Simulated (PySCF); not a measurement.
C$_{4}$F$_{5}$, doublet, geometry from GFN2-xTB.

Input for PySCF:
```python
from pyscf import gto, scf, dft

mol = gto.Mole()
mol.atom = '''
    F     3.105387   -0.155701    0.756500
    C     2.249396   -0.206550   -0.245340
    F     2.850286   -0.395806   -1.403874
    C     0.908956   -0.082459   -0.101175
    C    -0.299175    0.037237    0.029529
    C    -1.738242    0.161569    0.189555
    F    -2.066030    0.478724    1.447784
    F    -2.253936    1.111153   -0.606033
    F    -2.382997   -0.978235   -0.109422
'''
mol.basis = 'sto-3g'
mol.charge = 0
mol.spin = 1
mol.verbose = 5
mol.build()

mf = dft.ROKS(mol)
mf.xc = 'pbe'
mf.kernel()
```

Q: Estimate the dipole moment that PBE/STO-3G (PySCF) returns for this input.

A: 1.18 D

Q: What total energy does PBE/STO-3G give?

A: -641.7084 Eh

Q: Estimate the Mulliken (on the basis functions themselves) charges in atom order that PBE/STO-3G returns for this input.

A: F1 -0.01, C2 0.14, F3 -0.01, C4 -0.08, C5 -0.08, C6 0.28, F7 -0.08, F8 -0.08, F9 -0.08

These values belong to the state on which the SCF converged, which isn't shown to be the lowest.
